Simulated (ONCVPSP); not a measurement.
**thallium ONCV: all-electron and pseudo phase curves**

Tl, optimised norm-conserving Vanderbilt (ONCV), made with ONCVPSP 4.0.1 (PBE, scalar-relativistic). Core [Xe] 4f14 5d10, reference 6s2 6p1. Waves: 6s: rc 2.00 bohr, ncon 3, nbas 7, qcut 3.3 1/bohr, 3 projectors, debl 1.5 Ha; 6p: rc 2.60 bohr, ncon 4, nbas 7, qcut 2.6 1/bohr, 2 projectors, debl 3.1 Ha. Local part: polynomial inside 1.45 bohr (lpopt 4, dvloc0 0 Ha). Core correction: none.

The phase is arctan(r·R′/R) of the radial function R(r), unwrapped; energies in Ha, scanned from -2 to 5 Ha. A pole is an energy at which the radial function vanishes at the test radius. The pseudo phase is shifted by a multiple of π to meet the all-electron one at the reference energy, and phase errors are pseudo minus all-electron; the curves can meet again beyond the range given. Levels narrower than the energy grid can be missing from the lists of poles.

```tsv
channel	radius (bohr)	reference energy (Ha)	poles, all-electron	poles, pseudo	unbroken range about the reference energy with phases within 0.05 rad	phase error 1 Ha above the reference energy (rad)
s	2.04	-0.35	1.97	1.97, 2.03	below 2.0	+0.000
p	2.63	-0.09	1.22	1.19, 3.18	below 3.1	-0.004
```

Note: no bound ghost flagged; GHOST(+) flagged for s at 55.9 eV, p at 86.5 eV.

Phases in the p channel:

```csv
E (Ha),all-electron,pseudo
-1.98,1.312,1.306
-1.62,1.267,1.262
-1.26,1.196,1.192
-0.90,1.062,1.058
-0.54,0.724,0.720
-0.18,-0.293,-0.294
0.18,-1.114,-1.115
0.54,-1.379,-1.381
0.90,-1.501,-1.504
1.26,-1.579,-1.584
1.62,-1.646,-1.652
1.98,-1.721,-1.730
2.34,-1.836,-1.848
2.70,-2.107,-2.122
3.06,-3.186,-3.191
3.42,-4.199,-7.279
3.78,-4.449,-7.561
4.14,-4.550,-7.671
4.50,-4.607,-7.731
4.86,-4.644,-7.771
```

Time and hardware: the ONCVPSP run behind this needed 8.8 s (wall time) on one thread (processor not recorded).
